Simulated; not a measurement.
`F[Si](F)(F)[SiH3]` + `[BH2][AlH][OH]` → `[BH2][AlH][O][SiH3]` + `F[SiH](F)F` at 600 K and 1 bar (cleavage of the Si–Si bond).

Gas-phase electronic energies from the program, PBE0-D4/def2-TZVP geometries. CBS: MP2 limit from def2 TZ/QZ plus the TZ coupled-cluster correction, frozen cores. One conformer a species, not always the lowest.

| species | CCSD(T)/CBS energy (Eh) | H − E (kJ/mol) | S (J/(mol·K)) |
| --- | --- | --- | --- |
| `F[Si](F)(F)[SiH3]` | -879.54323 | 149.3 | 428.2 |
| `[BH2][AlH][OH]` | -344.39123 | 151.5 | 367.8 |
| `[BH2][AlH][O][SiH3]` | -634.71196 | 212.2 | 482.6 |
| `F[SiH](F)F` | -589.26725 | 84.1 | 330.7 |

H − E and S are ideal-gas, rigid-rotor, harmonic terms from PBE0-D4/def2-TZVP, for one conformer and one mirror image of each species. 1 Eh = 2625.50 kJ/mol, R = 8.31446 J/(mol·K).

By hand: ΔE, ΔH, ΔS and ΔG.

ΔE = (-634.71196) + (-589.26725) − (-879.54323) − (-344.39123) = -0.04475 Eh = -117.5 kJ/mol. Δ(H − E) = 212.2 + 84.1 − 149.3 − 151.5 = -4.5, so ΔH = -122.0 kJ/mol. ΔS = 482.6 + 330.7 − 428.2 − 367.8 = 17.3 J/(mol·K). ΔG = -122.0 − 600 × (17.3)/1000 = -132.4 kJ/mol.

By hand: the equilibrium constant, and the temperature at which ΔG would vanish if ΔH and ΔS stayed fixed.

log₁₀ K = −ΔG/(RT ln 10) = 11.5. ΔH and −TΔS have one sign here, so there is no such temperature.

ΔH outweighs TΔS. A doubt of 5 kJ/mol in ΔE shifts log₁₀ K by 0.4 here. Other conformers and mirror images would add mixing entropy, several J/(mol·K) or more a flexible species. Modes under 60 cm⁻¹, often nearly free rotors, make the harmonic entropy too high. These are equilibria of isolated gas molecules and say nothing of rates. Largest T1 diagnostic: 0.013 (customary marks: 0.02 for closed shells, 0.045 for open ones).

Wall times of runs on species here (5 to 10 atoms): PBE0-D4/def2-TZVP relaxation (4 runs), 9 to 24 s each; PBE0-D4/def2-TZVP vibrational analysis (4 runs), 37 s to 2.2 min each. They ran on 2 to 4 threads of Arm Neoverse V1 or Arm Neoverse V2 (where recorded). Some hosts were shared, and the program was a development build.
